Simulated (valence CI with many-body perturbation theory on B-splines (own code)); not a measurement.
## Energy levels of Md LXVIII

Computed by valence CI with perturbative core correlation (CI+MBPT): six valence electrons over a frozen Dirac-Fock core [Ar] 3d10, radial functions for each j: 9 s, 9 p, 8 d, 6 f, 3 g, 1 h, with the one-electron correlation potential Σ1, the two-electron term Σ2, the three-electron term Σ3, Breit, model QED; selected CI, second order for the rest, scaled by the run's own slope (own B-spline code, finite nucleus).

No measured spectrum was set against this ion. As an estimate, large intervals hold to a few tenths of a per cent, small ones and those within an open d or f shell to about a per cent. Among the levels kept, up to 680 cm⁻¹ of a level comes from second order outside the variational space, and about a tenth of that is noise between levels of different J, which matters for small intervals.

Levels 1 to 40 of 40, with energies above the lowest level, (4s^2 4p1/2^2 4p3/2^2) J=2. "Leading %" is the weight of the configuration and term that name the level; weights of strongly mixed levels are sums over their largest components and can fall short, so below about 35 % the name and the second component can differ from the true leading terms, or belong to a minority configuration. In the jj column 3d3/2^4 stands for four electrons in 3d with j = 3/2. Lifetimes count E1, E2, E3, M1 and M2 decay at the calculated energies, and are blank where another channel may lead or the interval is too uncertain; long ones can be off by a factor of two.

```tsv
No.	Configuration	Term	J	E (eV)	Leading %	g	Lifetime	Second component	Leading jj
1	4s²4p⁴	³P	2	0.00	67	1.327		32 % 4s²4p⁴ ¹D	4s^2 4p1/2^2 4p3/2^2 (100 %)
2	4s²4p⁴	¹S	0	13.90	65		93.8 ms	34 % 4s²4p⁴ ³P	4s^2 4p1/2^2 4p3/2^2 (100 %)
3	4s²4p³4d	³D°	2	254.44	32	1.046	25.5 ps	19 % 4s²4p³4d ³F°	4s^2 4p1/2^2 4p3/2 4d3/2 (99 %)
4	4s²4p³4d	³P°	0	259.21	64		2.66 s	24 % 4s²4p³4d ⁵D°	4s^2 4p1/2^2 4p3/2 4d3/2 (100 %)
5	4s²4p³4d	³D°	1	260.64	35	1.086	10.9 ps	28 % 4s²4p³4d ³P°	4s^2 4p1/2^2 4p3/2 4d3/2 (99 %)
6	4s²4p³4d	³F°	3	260.99	27	1.073	89.9 ps	22 % 4s²4p³4d ³G°	4s^2 4p1/2^2 4p3/2 4d3/2 (99 %)
7	4s²4p³4d	³F°	4	357.39	51	1.245	186 ns	24 % 4s²4p³4d ⁵D°	4s^2 4p1/2^2 4p3/2 4d5/2 (100 %)
8	4s²4p³4d	³D°	2	364.74	34	1.221	1.34 ps	22 % 4s²4p³4d ³P°	4s^2 4p1/2^2 4p3/2 4d5/2 (99 %)
9	4s²4p³4d	³D°	3	380.05	46	1.214	463 fs	16 % 4s²4p³4d ¹F°	4s^2 4p1/2^2 4p3/2 4d5/2 (98 %)
10	4s²4p³4d	³D°	1	386.40	33	1.064	736 fs	29 % 4s²4p³4d ³P°	4s^2 4p1/2^2 4p3/2 4d5/2 (99 %)
11	4s²4p⁴	³P	1	512.30	99	1.491	672 ps		4s^2 4p1/2 4p3/2^3 (99 %)
12	4s²4p²4d²	³F	2	513.98	40	0.772	9.05 ps	21 % 4s²4p²4d² ⁵G	4s^2 4p1/2^2 4d3/2^2 (99 %)
13	4s²4p⁴	¹D	2	518.59	67	1.149	707 ps	32 % 4s²4p⁴ ³P	4s^2 4p1/2 4p3/2^3 (99 %)
14	4s²4p²4d²	³P	0	528.78	59		7.08 ps	25 % 4s²4p²4d² ⁵D	4s^2 4p1/2^2 4d3/2^2 (99 %)
15	4s²4p²4d²	³F	3	621.76	31	1.069	1.23 ps	19 % 4s²4p²4d² ⁵G	4s^2 4p1/2^2 4d3/2 4d5/2 (92 %)
16	4s²4p²4d²	¹G	4	625.08	20	1.037	2.63 ps	18 % 4s²4p²4d² ³H	4s^2 4p1/2^2 4d3/2 4d5/2 (79 %)
17	4s²4p²4d²	³F	2	628.31	20	1.139	945 fs	15 % 4s²4p²4d² ³P	4s^2 4p1/2^2 4d3/2 4d5/2 (94 %)
18	4s²4p²4d²	³P	1	632.68	38	1.501	778 fs	31 % 4s²4p²4d² ⁵D	4s^2 4p1/2^2 4d3/2 4d5/2 (99 %)
19	4s²4p³4f	³F	3	648.92	30	0.982	729 fs	19 % 4s²4p³4f ³G	4s^2 4p1/2^2 4p3/2 4f5/2 (92 %)
20	4s²4p³4f	³F	2	654.20	37	0.919	856 fs	20 % 4s²4p³4f ³D	4s^2 4p1/2^2 4p3/2 4f5/2 (94 %)
21	4s²4p³4f	³D	1	656.74	59	0.480	990 fs	24 % 4s²4p³4f ⁵F	4s^2 4p1/2^2 4p3/2 4f5/2 (99 %)
22	4s²4p³4f	³G	4	662.16	24	1.076	489 fs	14 % 4s²4p³4f ³H	4s^2 4p1/2^2 4p3/2 4f5/2 (73 %)
23	4s²4p³4f	³G	5	684.62	52	1.194	1.60 ps	24 % 4s²4p³4f ⁵F	4s^2 4p1/2^2 4p3/2 4f7/2 (99 %)
24	4s²4p³4f	³F	3	684.91	33	1.147	1.78 ps	21 % 4s²4p³4f ³D	4s^2 4p1/2^2 4p3/2 4f7/2 (98 %)
25	4s²4p³4f	³F	4	686.38	42	1.148	1.69 ps	18 % 4s²4p³4f ¹G	4s^2 4p1/2^2 4p3/2 4f7/2 (83 %)
26	4s4p⁵	³P°	2	696.41	94	1.481	216 fs		4s 4p1/2^2 4p3/2^3 (94 %)
27	4s²4p³4f	¹D	2	696.71	27	1.048	1.77 ps	19 % 4s²4p³4f ³F	4s^2 4p1/2^2 4p3/2 4f7/2 (95 %)
28	4s4p⁵	¹P°	1	715.79	54	1.174	115 fs	32 % 4s4p⁵ ³P°	4s 4p1/2^2 4p3/2^3 (86 %)
29	4s²4p²4d²	³F	4	742.81	30	1.172	371 fs	12 % 4s²4p²4d² ⁵D	4s^2 4p1/2^2 4d5/2^2 (92 %)
30	4s²4p²4d²	³P	2	745.79	21	1.184	404 fs	16 % 4s²4p²4d² ³F	4s^2 4p1/2^2 4d5/2^2 (96 %)
31	4s²4p²4d²	³P	0	758.58	62		407 fs	21 % 4s²4p²4d² ¹S	4s^2 4p1/2^2 4d5/2^2 (98 %)
32	4s²4p³4d	³F°	2	759.51	44	1.029	40.7 ps	29 % 4s²4p³4d ⁵D°	4s^2 4p1/2 4p3/2^2 4d3/2 (99 %)
33	4s²4p³4d	⁵D°	1	759.85	43	1.016	1.23 ps	42 % 4s²4p³4d ³D°	4s^2 4p1/2 4p3/2^2 4d3/2 (97 %)
34	4s²4p³4d	⁵D°	0	760.98	55		12.5 ps	22 % 4s²4p³4d ¹S°	4s^2 4p1/2 4p3/2^2 4d3/2 (99 %)
35	4s²4p³4d	³G°	3	765.60	36	1.062	4.77 ps	27 % 4s²4p³4d ³F°	4s^2 4p1/2 4p3/2^2 4d3/2 (98 %)
36	4s²4p³4d	³G°	4	770.81	50	1.042	1.80 ns	38 % 4s²4p³4d ¹G°	4s^2 4p1/2 4p3/2^2 4d3/2 (99 %)
37	4s²4p³4d	³F°	2	780.25	68	0.794	1.30 ps	19 % 4s²4p³4d ¹D°	4s^2 4p1/2 4p3/2^2 4d3/2 (98 %)
38	4s²4p³4d	³D°	3	792.89	36	1.164	67.5 fs	26 % 4s²4p³4d ¹F°	4s^2 4p1/2 4p3/2^2 4d3/2 (98 %)
39	4s²4p³4d	³D°	2	795.73	33	1.244	55.6 fs	29 % 4s²4p³4d ³P°	4s^2 4p1/2 4p3/2^2 4d3/2 (95 %)
40	4s²4p³4d	³P°	1	798.58	39	1.533	46.0 fs	35 % 4s²4p³4d ³S°	4s^2 4p1/2 4p3/2^2 4d3/2 (92 %)
```

The ionisation energy to 4s²4p³ ²P°3/2 of the next ion comes out as 4892.7 eV (NIST: 4890 ± 40 eV (theoretical)). All 40 levels together are meant to be complete up to 801.64 eV.

Time and hardware: the run behind this took 13 min of wall time on one thread of Intel Xeon at 2.3 GHz. The host was shared with other jobs.
